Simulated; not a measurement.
Values are calculated unless marked as measured or tabulated.
Rf3+, configuration [Rn] 5f14 7s1. Level of theory: scalar-relativistic Kohn-Sham, PBE, spin-polarised, spherical densities, finite nucleus; open shells are filled with parallel spins first (spin-orbit coupling, left out, can overturn this in heavy ions); Fermi nuclear charge, rms radius 5.95 fm (estimated from 0.836 A^(1/3) + 0.57 fm) (a radial shooting solver on a logarithmic mesh with Libxc functionals).

Normalised radial functions P(r) = r R(r), r in bohr:

r         6s down
0.00167    0.1345
0.001944   0.1425
0.002281   0.1501
0.002655   0.1562
0.003116   0.1607
0.003628   0.1625
0.004223   0.1613
0.004956   0.1556
0.005769   0.1452
0.006716   0.1289
0.007882   0.1045
0.009176   0.0738
0.01077    0.0335
0.01254   -0.0118
0.01459   -0.0623
0.01713   -0.1177
0.01994   -0.1675
0.0234    -0.2101
0.02724   -0.2329
0.03171   -0.2303
0.03721   -0.1925
0.04332   -0.1200
0.05043   -0.0156
0.05918    0.1143
0.06889    0.2321
0.08085    0.3147
0.09412    0.3203
0.1096     0.2339
0.1286     0.0496
0.1497    -0.1721
0.1743    -0.3664
0.2045    -0.4507
0.2381    -0.3573
0.2794    -0.0822
0.3252     0.2613
0.3786     0.5465
0.4443     0.6373
0.5173     0.4566
0.607      0.0309
0.7067    -0.4602
0.8227    -0.8770
0.9654    -1.1155
1.124     -1.1226
1.308     -0.9617
1.535     -0.7009
1.787     -0.4504
2.098     -0.2424
2.442     -0.1152
2.843     -0.0463
3.336     -0.0144
3.884     -0.0037
4.521     -0.0008
5.306     -0.0001
6.177     0.0000
7.249     0.0000
8.438     0.0000

6s down: eigenvalue -105.59 eV, 5 radial nodes at r = 0.0121, 0.0514, 0.133, 0.290, 0.613 bohr, <r> = 1.14 bohr, 90 % of the charge inside 1.61 bohr.

Cost: the run behind this took 0.36 s (wall time) on one thread (processor not recorded).
